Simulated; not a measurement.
Start from `C=C[CH2][GeH2][F]` and change one atom or group to get `C=C[CH2][GeH]([F])[F]`.

PBE0-D4/def2-TZVP geometries, multiplicity 1. Each molecule was computed in one conformer, which needn't be the lowest.

Scalar relativity is left out up to krypton.

```json
{"property": "HOMO energy (ωB97M-V/def2-TZVPP) / eV", "`C=C[CH2][GeH2][F]`": "-9.51"}
{"property": "HOMO energy (B3LYP/def2-TZVPP) / eV", "`C=C[CH2][GeH2][F]`": "-7.12"}
{"property": "LUMO energy (PBE/def2-TZVPP) / eV", "`C=C[CH2][GeH2][F]`": "-1.18"}
{"property": "HOMO energy (PBE0/def2-TZVPP) / eV", "`C=C[CH2][GeH2][F]`": "-7.33"}
{"property": "LUMO energy (ωB97M-V/def2-TZVPP) / eV", "`C=C[CH2][GeH2][F]`": "1.71"}
{"property": "size of the dipole moment (ωB97M-V/def2-TZVPP) / D", "`C=C[CH2][GeH2][F]`": "2.24"}
```

**Question.** Give the same properties after the change, and the shifts. (Estimate.)

**Answer.** The calculation gave: 
| property | `C=C[CH2][GeH]([F])[F]` | shift |
| --- | --- | --- |
| HOMO energy (ωB97M-V/def2-TZVPP) / eV | -9.90 | -0.39 |
| HOMO energy (B3LYP/def2-TZVPP) / eV | -7.50 | -0.38 |
| LUMO energy (PBE/def2-TZVPP) / eV | -1.45 | -0.27 |
| HOMO energy (PBE0/def2-TZVPP) / eV | -7.71 | -0.38 |
| LUMO energy (ωB97M-V/def2-TZVPP) / eV | 1.57 | -0.14 |
| size of the dipole moment (ωB97M-V/def2-TZVPP) / D | 2.95 | 0.71 |

With PBE0 the HOMO falls by 0.38 eV and the LUMO falls by 0.24 eV, so the gap widens by about 0.14 eV. PBE moves the HOMO by -0.34 eV and ωB97M-V by -0.39 eV. Dipoles are sizes alone; their direction can turn.

B3LYP here is the variant with VWN-RPA as its local correlation; programs differ in this.

Positive LUMOs are unbound, so they and the gaps depend on the basis.

Wall times of runs on species here (12 atoms): PBE0-D4/def2-TZVPP single point (2 runs), 2.3 to 4 s each on 3 to 4 threads, plus one NVIDIA H100 GPU for one of the runs; PBE0-D4/def2-TZVP vibrational analysis (2 runs), 2.4 to 3.7 min each on 3 to 4 threads, plus one NVIDIA H100 GPU for one of the runs. The processor was Arm Neoverse V1 (where recorded). Some hosts and some GPUs were shared with other jobs. The program was a development build.
